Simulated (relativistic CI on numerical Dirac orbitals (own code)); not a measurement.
## Pu79+: q coefficients

Calculated at this level of theory: Dirac-Coulomb-Breit CI, separate exchange-only KLI orbitals for each configuration, derivatives by finite differences, unscaled Slater integrals, QED left out (own radial code, finite nucleus).

Configuration list (outside the closed core [Ne]): 3s²3p³, 3s²3p²3d, 3s3p⁴, 3s²3p3d², 3p⁵, 3s3p³3d, 3p³3d², 3s3p²3d². Levels of other configurations are missing.

With x = (α/α₀)² − 1 an excitation energy changes as ω = ω₀ + qx; K = 2q/ω₀ is the relative enhancement. Terms are leading LS components, so labels can repeat.

Lowest level 3s²3p³ ²P°3/2.

| Level | ω₀ (cm⁻¹) | q (cm⁻¹) |
| --- | --- | --- |
| 3s²3p²3d ²D3/2 | 2558345 | 233100 |
| 3s²3p²3d ²D5/2 | 4688554 | 2.31e+06 |
| 3s²3p³ ⁴S°3/2 | 9177900 | 1.331e+07 |
| 3s²3p³ ²D°5/2 | 9298250 | 1.329e+07 |
| 3s²3p³ ²P°1/2 | 9472555 | 1.332e+07 |
| 3s3p⁴ ⁴P5/2 | 11370779 | 1.41e+07 |
| 3s²3p²3d ⁴F3/2 | 11600305 | 1.375e+07 |
| 3s3p⁴ ²S1/2 | 11683982 | 1.387e+07 |
| 3s²3p²3d ⁴F5/2 | 11687340 | 1.351e+07 |
| 3s²3p²3d ⁴D1/2 | 11742844 | 1.369e+07 |
| 3s²3p²3d ⁴D3/2 | 11769358 | 1.367e+07 |
| 3s²3p²3d ²G7/2 | 11815683 | 1.348e+07 |
| 3s²3p²3d ²D5/2 | 12179510 | 1.363e+07 |
| 3s²3p²3d ²P1/2 | 12341954 | 1.378e+07 |
| 3s²3p²3d ²D3/2 | 12405080 | 1.39e+07 |
| 3s²3p²3d ⁴D7/2 | 13658553 | 1.557e+07 |
| 3s²3p²3d ²G9/2 | 13795934 | 1.556e+07 |
| 3s²3p²3d ²P3/2 | 13815033 | 1.56e+07 |
| 3s²3p²3d ²F5/2 | 13853740 | 1.56e+07 |
| 3s3p³3d ⁴D°5/2 | 13884875 | 1.436e+07 |
| 3s3p³3d ⁴D°3/2 | 13904323 | 1.435e+07 |
| 3s3p³3d ⁴P°1/2 | 13938413 | 1.438e+07 |
| 3s3p³3d ²F°7/2 | 14013942 | 1.439e+07 |

At this charge energies of transitions that change n are usually good to better than 1 %, and those within a shell (Δn = 0) to a few per cent.

(1) Which transition from the lowest level has the largest |K|?

Answers

(1) 3s²3p³ ⁴S°3/2 at 9177900 cm⁻¹, K = 2.9.
